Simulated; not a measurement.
Reactions of C2H10Al2Si (`C[CH2][AlH][AlH][SiH3]`).

Isolated molecules relaxed with PBE0-D4/def2-TZVP; ΔE leaves out vibrations. CCSD(T)/CBS is the MP2 limit (def2-TZVPP, def2-QZVPP) plus CCSD(T) − MP2 in def2-TZVPP, frozen cores. This one scheme is used for every species. For Br outer-core shells are correlated without core-valence functions, which leaves a few kJ/mol of doubt a bond. Scalar relativity is left out up to krypton. Each species was taken in one conformer, which may not be the lowest.

Problem. Order these by ΔE at CCSD(T)/CBS, lowest first. (Best estimate.)
A. `C[CH2][AlH][AlH][SiH3]` + H₂O → `C[CH2][AlH][OH]` + `[AlH2][SiH3]`
B. `C[CH2][AlH][AlH][SiH3]` + `O[SiH](F)[SiH3]` → `F[SiH]([SiH3])O[SiH3]` + `C[CH2][AlH][AlH2]`
C. `C[CH2][AlH][AlH][SiH3]` + `NCBCl` → `[SiH3]NCBCl` + `C[CH2][AlH][AlH2]`
D. `C[CH2][AlH][AlH][SiH3]` + HBr → `[SiH3][AlH][Br]` + `C[CH2][AlH2]`
E. `C[CH2][AlH][AlH][SiH3]` + `N=C(O)CO` → `OC/C(O)=N\[SiH3]` + `C[CH2][AlH][AlH2]`
F. `C[CH2][AlH][AlH][SiH3]` + `N=C(O)F` → `N=C(F)O[SiH3]` + `C[CH2][AlH][AlH2]`

Solution. D (-163.7 kJ/mol), A (-131.8 kJ/mol), B (-90.6 kJ/mol), F (-52.8 kJ/mol), E (-35.8 kJ/mol), C (-24.0 kJ/mol).

Largest T1 diagnostic: 0.013, for `OC/C(O)=N\[SiH3]`.

Wall times of runs on species here: PBE0-D4/def2-TZVP vibrational analysis (12 runs), 0.8 s to 5 min each. They ran on 2 to 4 threads of various AMD EPYC, Arm Neoverse and Intel Xeon processors (where recorded). Some shared hosts; development build.
